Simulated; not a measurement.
Cl$_{2}$Lu, charge +1, quintet, at a GFN2-xTB geometry of the parent state (such geometries of metal compounds can be far from the true shape) (the multiplicity is a formal guess) (core potentials on Lu); SVWN5/def2-SV(P) run with an electronic-structure code.

The program was given this input:
Input:
```yaml
crystal:
  periodic: [false, false, false]
  atoms:
    - {symbol: Lu, position_ang: [0.30439718, -0.02656593, 0.36904131]}
    - {symbol: Cl, position_ang: [0.71786630, 0.39573308, -1.86257754]}
    - {symbol: Cl, position_ang: [-1.98917216, -0.28478124, 0.32128737]}
basis:
  gaussian:
    orbitals: def2-SV_P_.json
hamiltonian:
  xc: {name: SVWN5}
total_charge: 1
magnetization: {spin_polarized: true, initial_magnetization: 4}
```
The basis file holds def2-SV(P) in the JSON format of the Basis Set Exchange.

It wrote (shortened):

```
Functional definition: SVWN5
1120 factors; their error is unknown
mean field evaluation 1: about -58499.3162 eV, gradient 2.2e2 eV
mean field evaluation 2: about -57391.1820 eV, gradient 7.7e2 eV
mean field evaluation 4: about -58460.0424 eV, gradient 1.9e2 eV
mean field evaluation 8: about -58569.0906 eV, gradient 1.1e1 eV
mean field evaluation 16: about -58569.8787 eV, gradient 5.4e-2 eV
mean field evaluation 32: about -58569.8511 eV, gradient 1.2e-4 eV
mean field evaluation 64: about -58569.7840 eV, gradient 1.7e-1 eV
mean field evaluation 96: about -58569.8324 eV, gradient 9.9e-4 eV
mean field evaluation 128: about -58569.8477 eV, gradient 4.6e-1 eV
mean field evaluation 160: about -58569.7651 eV, gradient 1.1e-1 eV
mean field evaluation 192: about -58569.2961 eV, gradient 6.1e0 eV
mean field evaluation 224: about -58569.0794 eV, gradient 1.4e0 eV
mean field evaluation 256: about -58569.7294 eV, gradient 1.1e-1 eV
mean field -58569.85105356 eV, -2152.4023261474 hartree, gradient 7.1e-7 eV, S^2 6.001308; 16 other end points of the search recorded, 0 dependent functions left out
reference -58569.85110546 eV, -2152.4023280549 hartree; 40, 36 occupied and 68, 72 virtual orbitals, 1120 factors
Total energy: -58569.85110546 eV, -2152.4023280549 hartree
```
